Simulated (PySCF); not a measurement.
# Polarisability and C₆ of At⁻ (astatine, charge -1)

[Rn], closed-shell 1S. Computed with PySCF 2.14 in aug-cc-pVTZ-DK3, with scalar relativity by spin-free X2C-1e. Coupled (time-dependent) response in atomic units; α is the mean over directions.

```json
{"method": "UHF", "mean α (bohr³)": "68.23", "C₆ (like pair)": "1077", "S(−4)": "986.8"}
{"method": "PBE", "mean α (bohr³)": "79.56", "C₆ (like pair)": "1314", "S(−4)": "1496"}
```

S(−4) is the Cauchy moment in α(ω) = α(0) + S(−4) ω² + …

α(iu) at PBE:

| u (hartree) | α(iu) (bohr³) |
| --- | --- |
| 0 | 79.56 |
| 0.0500 | 76.08 |
| 0.100 | 67.90 |
| 0.200 | 49.90 |
| 0.300 | 36.28 |
| 0.500 | 20.78 |
| 0.750 | 12.16 |
| 1.00 | 8.077 |
| 1.50 | 4.445 |
| 2.00 | 2.882 |
| 3.00 | 1.528 |
| 5.00 | 0.6444 |

For an ion, C₆ is the dispersion term alone; charge-induced terms of lower order in 1/R come first.

Spin-orbit coupling, which splits the p, d and f shells strongly at this Z, is absent.
